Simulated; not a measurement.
Results of a calculation; reference values are marked as such.
Ac58+, configuration [Ar] 3d10 4s2 4p1 (the NIST ground configuration). Code: a radial shooting solver on a logarithmic mesh with Libxc functionals. Model: Dirac Kohn-Sham, PBE, spin-unpolarised, spherical densities, finite nucleus; open shells fill j = l - 1/2 first; Fermi nuclear charge, rms radius 5.6697 fm.

Normalised radial functions P(r) = r R(r) (large component), r in bohr:

r           3p1/2    3p3/2   3d5/2
0.001298   0.1091   0.0174  0.0001
0.001845   0.1545   0.0330  0.0003
0.002645   0.2239   0.0629  0.0009
0.003761   0.3260   0.1164  0.0023
0.00539    0.4818   0.2134  0.0063
0.007726   0.7085   0.3787  0.0170
0.01099    1.0083   0.6334  0.0434
0.01575    1.3686   0.9988  0.1090
0.02239    1.6655   1.4034  0.2539
0.03209    1.6649   1.6674  0.5581
0.04563    1.0322   1.4189  1.0857
0.06541   -0.4152   0.3010  1.8496
0.093     -2.0975  -1.4222  2.5547
0.1333    -2.8779  -2.6862  2.6939
0.1895    -2.1077  -2.3723  1.9551
0.2717    -0.7772  -1.0511  0.8290
0.3863    -0.1239  -0.2058  0.1720
0.5537    -0.0056  -0.0121  0.0117
0.7873    -0.0001  -0.0002  0.0002

3p1/2: eigenvalue -7814.5 eV, 1 radial node at r = 0.0599 bohr, <r> = 0.143 bohr, 90 % of the charge inside 0.215 bohr. 3p3/2: eigenvalue -7036.6 eV, 1 radial node at r = 0.0699 bohr, <r> = 0.159 bohr, 90 % of the charge inside 0.237 bohr. 3d5/2: eigenvalue -6392.4 eV, 0 radial nodes, <r> = 0.142 bohr, 90 % of the charge inside 0.218 bohr.

Cost: the run behind this took 0.09 s on one thread (processor not recorded).
